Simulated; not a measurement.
Input (B2PLYP/def2-TZVPD):

Input:
```yaml
crystal:
  periodic: [false, false, false]
  atoms:
    - {symbol: C, position_ang: [-3.67279632, -0.44753120, -0.22472465]}
    - {symbol: C, position_ang: [-2.36613876, -0.84334667, 0.45638705]}
    - {symbol: C, position_ang: [-1.13389001, -0.29300734, -0.25733472]}
    - {symbol: C, position_ang: [0.17131245, -0.68832842, 0.42369164]}
    - {symbol: C, position_ang: [1.43255253, -0.20026022, -0.26919111]}
    - {symbol: C, position_ang: [2.70657353, -0.73083982, 0.35765880]}
    - {symbol: Cl, position_ang: [1.48862657, 1.62970740, -0.25028828]}
    - {symbol: H, position_ang: [-3.70868128, -0.81897939, -1.25173851]}
    - {symbol: H, position_ang: [-3.78084869, 0.63890206, -0.26351399]}
    - {symbol: H, position_ang: [-4.53785783, -0.85006844, 0.30523518]}
    - {symbol: H, position_ang: [-2.29760709, -1.93493304, 0.51191569]}
    - {symbol: H, position_ang: [-2.36994001, -0.48597446, 1.49125536]}
    - {symbol: H, position_ang: [-1.19907876, 0.79631159, -0.30989176]}
    - {symbol: H, position_ang: [-1.12427509, -0.65129596, -1.29301619]}
    - {symbol: H, position_ang: [0.23845696, -1.78187802, 0.46783564]}
    - {symbol: H, position_ang: [0.17892278, -0.33461530, 1.45890862]}
    - {symbol: H, position_ang: [1.39781652, -0.44734165, -1.33000185]}
    - {symbol: H, position_ang: [3.58772860, -0.34791648, -0.15517688]}
    - {symbol: H, position_ang: [2.76711298, -0.44529122, 1.40861892]}
    - {symbol: H, position_ang: [2.71591856, -1.82206323, 0.29554859]}
basis:
  gaussian:
    orbitals: def2-TZVPD
hamiltonian:
  xc: {name: B2PLYP}
total_charge: 1
magnetization: {spin_polarized: true, initial_magnetization: 1}
correlation: {electrons: outside_noble_gas}
```

Output:

```
Functional definition: B2PLYP
integrals: 1.83 GiB planned
2672 factors; integrals over basis functions are off by at most 9.0e-4 eV
0.53 GiB of the device are held for the grids
2.98 GiB of device memory are held for the factors and their scratch space
mean field: 4.99 GiB planned
mean field evaluation 1: about -18912.8827 eV, gradient 5.8e1 eV
mean field evaluation 2: about -18912.9289 eV, gradient 5.8e1 eV
mean field evaluation 4: about -18927.7245 eV, gradient 1.6e1 eV
mean field evaluation 8: about -18929.0905 eV, gradient 5.5e-1 eV
mean field evaluation 16: about -18929.0947 eV, gradient 5.6e-2 eV
mean field evaluation 32: about -18929.1489 eV, gradient 1.5e-4 eV
mean field evaluation 64: about -18929.0275 eV, gradient 4.1e0 eV
mean field evaluation 96: about -18929.1423 eV, gradient 7.8e-1 eV
mean field -18929.14894343 eV, -695.6333930329 hartree, gradient 2.8e-6 eV, S^2 0.756881; 8 other end points of the search recorded, 0 dependent functions left out
11 core orbitals not correlated
reference -18929.14917112 eV, -695.6334014005 hartree; 22, 21 occupied and 352, 353 virtual orbitals, 2672 factors
second order -39.19605359 eV of doubles, -0.00000000 eV of singles
Total energy: -18939.73210559 eV, -696.0223170688 hartree
```

This state (charge 1, doublet) is run at the relaxed geometry of the species with charge 0 and multiplicity 1.
